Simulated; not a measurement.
The numbers below are computed, except where a source is named.
Ar I, configuration [He] 2s2 2p4 3s2 3p6 3d2 (not the ground configuration). Level of theory: Dirac Kohn-Sham, LDA (Slater exchange, Perdew-Zunger correlation), spin-unpolarised, spherical densities, finite nucleus; open shells fill j = l - 1/2 first; Fermi nuclear charge, rms radius 3.4274 fm (a radial shooting solver on a logarithmic mesh with Libxc functionals).

X-ray form factor f0, the Fourier transform of the density (f0(0) = 18):

sin(theta)/lambda (1/angstrom)  f0 (electrons)
0.05                                    17.169
0.1                                     15.699
0.15                                    14.075
0.2                                     12.413
0.25                                    10.856
0.3                                      9.503
0.4                                      7.528
0.5                                      6.369
0.6                                      5.688
0.8                                      4.813
1                                        4.015
1.25                                     3.088
1.5                                      2.382
2                                        1.622

Timing: the calculation behind this needed 0.11 s on one thread (processor not recorded).
